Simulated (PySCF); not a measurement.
Geometries of 2 isomers of C4H4F2O, from PBE0-D3(BJ)/def2-SVP geometry optimisation, gas phase in PySCF. One conformer each, no zero-point energy, no frequencies.

Question: Which is lower in electronic energy at this level?
A.
```xyz
11
angstrom
C      1.777    0.260   -0.379
O      0.679    1.130   -0.159
C     -0.482    0.529   -0.014
C     -1.769    0.543    0.196
F     -2.875    1.207    0.404
C     -1.187   -0.779    0.022
F     -0.995   -1.610    1.109
H      2.679    0.884   -0.365
H      1.695   -0.241   -1.356
H      1.839   -0.499    0.417
H     -1.343   -1.421   -0.862
```
B.
```xyz
11
angstrom
C      1.729    0.608    0.616
C      1.334   -0.614    0.254
O      0.059   -1.052    0.104
C     -0.942   -0.243    0.540
C     -1.986    0.021   -0.243
F     -3.026    0.711    0.156
F     -2.118   -0.389   -1.476
H      2.795    0.816    0.707
H      1.026    1.421    0.808
H      2.034   -1.422    0.029
H     -0.900    0.147    1.560
```

Answer: B. That is `C=COC=C(F)F`, 28.6 kcal/mol below the other.

| SMILES | atoms numbered as above | E (Eh) | relative (kcal/mol) | relative (kJ/mol) | dipole (D) |
| --- | --- | --- | --- | --- | --- |
| C=COC=C(F)F | [CH2:1]=[CH:2][O:3][CH:4]=[C:5]([F:6])[F:7] | -428.89583 | 0.0 | 0.0 | 1.36 |
| COC1=C(F)[C@@H]1F | [CH3:1][O:2][C:3]1=[C:4]([F:5])[C@@H:6]1[F:7] | -428.85029 | 28.6 | 119.5 | 2.84 |

As drawn, the lower has two fluorines on one carbon, which the higher lacks; the higher has a three-membered ring, which the lower lacks.

Timing: of two timed runs behind this (PBE0-D3(BJ)/def2-SVP geometry optimisation; inputs of 11 atoms), the shorter took 46 s of wall time and the longer 85 s, on one thread (processor not recorded).
